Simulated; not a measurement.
Consider the redistribution: `CN[SiH](N)S` + `N=C([SiH3])[TeH]` → `CN[SiH](N)[SiH3]` + `N=C(S)[TeH]`.

Isolated molecules relaxed with PBE0-D4/def2-TZVP; ΔE leaves out vibrations. CCSD(T)/CBS is the MP2 limit (def2-TZVPP, def2-QZVPP) plus CCSD(T) − MP2 in def2-TZVPP, frozen cores. Functionals use def2-TZVPP. Elements past krypton have def2 core potentials. For Te outer-core shells are correlated without core-valence functions, which leaves a few kJ/mol of doubt a bond. One conformer a species, not always the lowest.

`CN[SiH](N)S`:

Cartesian coordinates in Å:
```
C -0.867 -0.859 1.601
N -0.508 -0.788 0.201
Si 0.280 0.544 -0.514
N 0.068 0.369 -2.196
S 2.419 0.735 -0.335
H -0.080 -1.295 2.229
H -1.067 0.148 1.976
H -1.780 -1.444 1.744
H -0.345 -1.691 -0.219
H -0.281 1.730 0.190
H 0.650 0.872 -2.844
H -0.836 0.148 -2.580
H 2.347 1.530 0.745
```

`N=C([SiH3])[TeH]`:

Cartesian coordinates in Å:
```
N -1.618 0.394 -1.100
C -0.428 0.222 -0.709
Si 0.133 -0.294 1.022
Te 1.096 0.551 -2.162
H -2.292 0.219 -0.352
H 1.006 0.759 1.598
H 0.888 -1.570 0.942
H -1.092 -0.465 1.850
H 2.307 0.185 -1.088
```

`CN[SiH](N)[SiH3]`:

Z-matrix (Å, degrees):
```
C
N 1 1.445
H 1 1.097 2 113.6
H 1 1.095 2 111.1 3 121.9
H 1 1.093 2 109.3 3 -119.9
Si 2 1.715 1 124.9 3 91.8
H 2 1.008 1 113.9 3 -65.1
Si 6 2.356 2 116.1 1 -87.8
N 6 1.714 2 107.6 1 154.2
H 6 1.497 2 103.1 1 30.0
H 8 1.491 6 110.1 2 65.7
H 8 1.493 6 112.7 2 -174.3
H 8 1.491 6 111.2 2 -53.5
H 9 1.006 6 121.1 2 151.3
H 9 1.008 6 120.9 2 -58.6
```

`N=C(S)[TeH]`:

Z-matrix (Å, degrees):
```
C
S 1 1.769
Te 1 2.123 2 120.7
N 1 1.257 2 124.1 3 -179.5
H 2 1.340 1 97.9 3 -13.3
H 3 1.659 1 94.9 2 -11.3
H 4 1.020 1 113.6 2 -3.5
```

CCSD(T)/CBS gives +108.3 kJ/mol.

Task: Another level gave +94.6 kJ/mol. Which?
A. MP2/def2-TZVPP
B. PBE-D4/def2-TZVPP
C. B2PLYP/def2-TZVPP
D. PBE0/def2-TZVPP

Result: D. PBE0 94.6, MP2/def2-TZVPP 111.6, PBE-D4 87.3, B2PLYP 104.3 kJ/mol.

Largest T1 diagnostic among the species: 0.013.

From PBE to PBE0 (25 % exact exchange), in def2-TZVPP and without D4, ΔE moves by +7.9 kJ/mol. In def2-TZVPP, CCSD(T) changes the Hartree–Fock value by −10.1 kJ/mol (the triples alone add −2.2 kJ/mol) and MP2 changes it by −5.0 kJ/mol.

CCSD(T)/CBS has its own doubt, a few kJ/mol and more with outer-core shells, so smaller differences from it don't rank the levels.

Wall-clock times of runs on species here (7 to 15 atoms): PBE-D4/def2-TZVPP single point (4 runs), 2.3 to 6.5 s each on 2 to 4 threads, plus one NVIDIA H100 GPU for one of the runs; MP2/def2-QZVPP single point (4 runs), 11 to 29 s each on 2 to 4 threads, plus one NVIDIA H100 GPU for one of the runs; PBE0-D4/def2-TZVP relaxation (4 runs), 28 s to 2.1 min each on 2 to 4 threads, plus one NVIDIA H100 GPU for one of the runs; CCSD(T)/def2-TZVPP single point (4 runs), 11 s to 4.1 min each on 2 to 4 threads, plus one NVIDIA H100 GPU for one of the runs. They ran on various AMD EPYC and Arm Neoverse processors. The hosts and some GPUs were shared, so the times are rough. The program was a development build.
